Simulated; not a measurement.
Reactions of CH₈OSiSn (`[OH][SnH2][CH2][SiH3]`).

Gas-phase electronic energies from the program, PBE0-D4/def2-TZVP geometries. CBS: MP2 limit from def2 TZ/QZ plus the TZ coupled-cluster correction, frozen cores. This one scheme is used for every species. Elements past krypton have def2 core potentials. For Se, Sn outer-core shells are correlated without core-valence functions, which leaves a few kJ/mol of doubt a bond. Scalar relativity is left out up to krypton. Each species was taken in one conformer, which may not be the lowest.

Task: Order these by ΔE at CCSD(T)/CBS, lowest first. (Best estimate.)
A. `[OH][SnH2][CH2][SiH3]` + `OBN[SiH3]` → `[OH][SnH2][NH][SiH3]` + `OBC[SiH3]`
B. `[OH][SnH2][CH2][SiH3]` + `O[SiH2]C(F)Cl` → `O[SiH2][SnH2][OH]` + `FC(Cl)C[SiH3]`
C. `[OH][SnH2][CH2][SiH3]` + `[CH3][AlH][OH]` → `[CH3][AlH][O]C[SiH3]` + `[OH][SnH3]`
D. `[OH][SnH2][CH2][SiH3]` + `CB(N)Cl` → `[CH3][SnH2][CH2][SiH3]` + `NB(O)Cl`
E. `[OH][SnH2][CH2][SiH3]` + `B[SeH]` → `[BH2][SnH2][OH]` + `[SiH3]C[SeH]`

Result: D (-70.8 kJ/mol), B (+0.2 kJ/mol), A (+77.0 kJ/mol), C (+121.3 kJ/mol), E (+153.9 kJ/mol).

Largest T1 diagnostic: 0.014, for `[BH2][SnH2][OH]`.

Wall times of runs on species here: PBE0-D4/def2-TZVP vibrational analysis (10 runs), 21 s to 3.4 min each. They ran on 2 to 4 threads of various AMD EPYC, Arm Neoverse and Intel Xeon processors (where recorded). Some shared hosts; development build.
